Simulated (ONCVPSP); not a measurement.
## mendelevium (Md), ONCV: configuration errors across variants

mendelevium (Md), optimised norm-conserving Vanderbilt (ONCV), made with ONCVPSP 4.0.1 (LDA (Perdew-Wang 92), non-relativistic). Core [Xe] 4f14, reference 5d10 5f13 6s2 6p6 7s1.5 (charge +0.5). Waves: 6s+7s: rc 2.70 bohr, ncon 3, nbas 8, qcut 3.7 1/bohr, 2 projectors; 6p: rc 2.80 bohr, ncon 4, nbas 8, qcut 4 1/bohr, 2 projectors, debl 2.4 Ha; 5d: rc 0.95 bohr, ncon 3, nbas 8, qcut 20.2 1/bohr, 3 projectors, debl 0.8 Ha; 5f: rc 0.90 bohr, ncon 5, nbas 9, qcut 13.2 1/bohr, 3 projectors, debl 0.3 Ha. Local part: polynomial inside 0.60 bohr (lpopt 1, dvloc0 2 Ha). Core correction: Teter function, fcfact 2, rcfact 1.6.

In the d channel the program set the typed energies aside and used -5.453, 0.250, 1.050 Ha. In the f channel the program set the typed energies aside and used -0.658, 0.250, 0.550 Ha.

All-electron excitation energies from the reference (eV): (1) 5d10 5f13 6s2 6p6 7s2 -2.300; (2) 5d10 5f13 6s2 6p6 7s1 3.472; (3) 5d10 5f13 6s2 6p6 7s0 14.068; (4) 5d10 5f13 6s2 6p6 6d1 7s1 -0.962.

1 further variants failed, have other tests or too few solved ones, and are left out.

A true bound ghost makes a file unfit for plane-wave use even where its test errors are small: the radial tests pick states by their node count and pass the ghost by.

Errors AE − PS in meV (a dash: test not solved or not reliable):

```csv
change,(1),(2),(3),(4),bound ghosts,GHOST(+) flags above zero
base,-0.1,+0.1,-0.3,-1.4,"s, p, f",p
d: rc 0.66,-0.1,+0.1,-0.3,–,"s, p, d, f","p, d"
d: rc 0.78,-0.1,+0.1,-0.3,-1.4,"s, p, d, f",p
d: rc 0.88,-0.1,+0.1,-0.3,-1.4,"s, p, f",p
d: rc 1.08,-0.1,+0.1,-0.3,-1.4,"s, p, f",p
d: rc 1.14,-0.1,+0.1,-0.3,-1.4,"s, p, f, d",p
d: rc 1.26,-0.1,+0.1,-0.3,-1.4,"s, p, f",p
```

(1) Give the same row for: d: rc 0.96.

## Answers

(1) -0.1, 0.0, -0.3, -1.4; bound ghosts: s, p, f; GHOST(+) flags above zero: p.

Run times: 8 timed runs behind this took 7.3 to 8.4 s of wall time each (median 8.1 s), on one thread (processor not recorded).
